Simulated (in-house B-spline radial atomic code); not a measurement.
Orbital energies and mean radii along the 78-electron series, configuration [Xe] 4f14 5d10. The effective charge is n√(-2ε), a non-relativistic measure. Computed with a B-spline radial code for spherical atoms: Dirac-Hartree-Fock, average of the configuration, finite nuclei.

For ions that NIST doesn't list, the configuration is carried over from the isoelectronic series.

```csv
ion,Z,energy of 5d3/2 (Eh),mean radius of 5d3/2 (bohr),energy of 4f7/2 (Eh),mean radius of 4f7/2 (bohr),energy of 4d5/2 (Eh),mean radius of 4d5/2 (bohr),energy of 5p3/2 (Eh),mean radius of 5p3/2 (bohr),effective charge of 5d3/2
Rf26+,104,-29.962,0.61671,-50.985,0.28436,-68.178,0.29848,-35.482,0.58995,38.705
Db27+,105,-31.729,0.60412,-53.716,0.27977,-71.244,0.29423,-37.39,0.57927,39.83
Sg28+,106,-33.541,0.59205,-56.51,0.27534,-74.375,0.29009,-39.342,0.56897,40.952
Bh29+,107,?,?,?,?,?,?,?,?,?
Hs30+,108,-37.298,0.56935,-62.28,0.26691,-80.828,0.28214,-43.382,0.54944,43.185
Mt31+,109,-39.244,0.55866,-65.258,0.26289,-84.15,0.27832,-45.469,0.54017,44.297
Ds32+,110,?,?,?,?,?,?,?,?,?
Rg33+,111,-43.269,0.53847,-71.396,0.25523,-90.986,0.27098,-49.778,0.52254,46.513
Cn34+,112,-45.348,0.52892,-74.556,0.25158,-94.499,0.26745,-52,0.51415,47.617
Fl36+,114,-49.641,0.51081,-81.057,0.24459,-101.71,0.26065,-56.58,0.49813,49.82
Mc37+,115,?,?,?,?,?,?,?,?,?
Lv38+,116,-54.113,0.4939,-87.799,0.238,-109.18,0.25417,-61.34,0.48307,52.016
Ts39+,117,-56.416,0.48586,-91.26,0.23484,-113.01,0.25105,-63.787,0.47587,53.111
Og40+,118,-58.765,0.47808,-94.78,0.23177,-116.9,0.24801,-66.28,0.46888,54.205
```

Task: Fill in the row of Bh29+.

Result: energy of 5d3/2 (Eh): -35.397; mean radius of 5d3/2 (bohr): 0.58047; energy of 4f7/2 (Eh): -59.364; mean radius of 4f7/2 (bohr): 0.27105; energy of 4d5/2 (Eh): -77.569; mean radius of 4d5/2 (bohr): 0.28606; energy of 5p3/2 (Eh): -41.339; mean radius of 5p3/2 (bohr): 0.55904; effective charge of 5d3/2: 42.07.

Task: Fill in the row of Ds32+.

Result: energy of 5d3/2 (Eh): -41.234; mean radius of 5d3/2 (bohr): 0.54837; energy of 4f7/2 (Eh): -68.296; mean radius of 4f7/2 (bohr): 0.259; energy of 4d5/2 (Eh): -87.536; mean radius of 4d5/2 (bohr): 0.27461; energy of 5p3/2 (Eh): -47.601; mean radius of 5p3/2 (bohr): 0.53121; effective charge of 5d3/2: 45.406.

Task: Fill in the row of Mc37+.

Result: energy of 5d3/2 (Eh): -51.855; mean radius of 5d3/2 (bohr): 0.50221; energy of 4f7/2 (Eh): -84.398; mean radius of 4f7/2 (bohr): 0.24124; energy of 4d5/2 (Eh): -105.42; mean radius of 4d5/2 (bohr): 0.25737; energy of 5p3/2 (Eh): -58.937; mean radius of 5p3/2 (bohr): 0.49049; effective charge of 5d3/2: 50.919.

Task: How does the screening of 5d3/2 change?

Result: Z less the effective charge goes from 65.29 at Z = 104 to 63.79 at Z = 118.

Time and hardware: 14 timed runs behind this took 0.75 to 1.8 s of wall time each (median 1.1 s), on one thread (processor not recorded).
